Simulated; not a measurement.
Reaction (ligand exchange at the Hf–C bond): `[CH3][Hf]([F])([F])[Br]` + HCl → `[F][Hf]([F])([Cl])[Br]` + CH₄

Gas-phase electronic energies from the program, PBE0-D4/def2-TZVP geometries. CBS: MP2 limit from def2 TZ/QZ plus the TZ coupled-cluster correction, frozen cores. This one scheme is used for every species. DFT in def2-TZVPP. def2 core potentials past Kr. For Br, Hf outer-core shells are correlated without core-valence functions, which leaves a few kJ/mol of doubt a bond. Scalar relativity is left out up to krypton.

```csv
level,ΔE (eV)
PBE0-D4,-2.07
BHLYP-D4,-2.15
revPBE,-2.05
BLYP,-2.09
PBE0,-2.07
r2SCAN0,-2.13
CCSD/def2-SVP,-2.13
CCSD/def2-TZVPP,-2.04
```

Q: What does CCSD(T)/CBS give? (Estimate.)

A: the program gave: -2.05 eV. The listed levels differ from it by -0.02, -0.10, 0.00, -0.04, -0.02, -0.08, -0.08, 0.01 eV.

Largest T1 diagnostic among the species: 0.014.

At CCSD(T), def2-SVP lies −0.10 eV from the extrapolated value and def2-TZVPP +0.00 eV. Leaving LDA and LC-ωPBE aside and taking each functional with its dispersion term where it has one, the values, not all of them listed here, spread over 0.13 eV, from B97M-V to PBE-D4. LDA lies +0.05 eV from PBE without D4. In def2-TZVPP, CCSD(T) changes the Hartree–Fock value by +0.18 eV (the triples alone add −0.01 eV) and MP2 changes it by +0.12 eV.

CCSD(T)/CBS has its own doubt, a few kJ/mol and more with outer-core shells, so smaller differences from it don't rank the levels.

Wall-clock times of runs on species here (2 to 8 atoms): PBE-D4/def2-TZVPP single point (4 runs), 0.25 to 3 s each; CCSD(T)/def2-TZVPP single point (4 runs), 0.25 s to 4.4 min each. They ran on 2 to 4 threads of AMD EPYC 7B13 or Intel Xeon Platinum 8259CL (where recorded). Some hosts were shared, so the times are rough. The program was a development build.
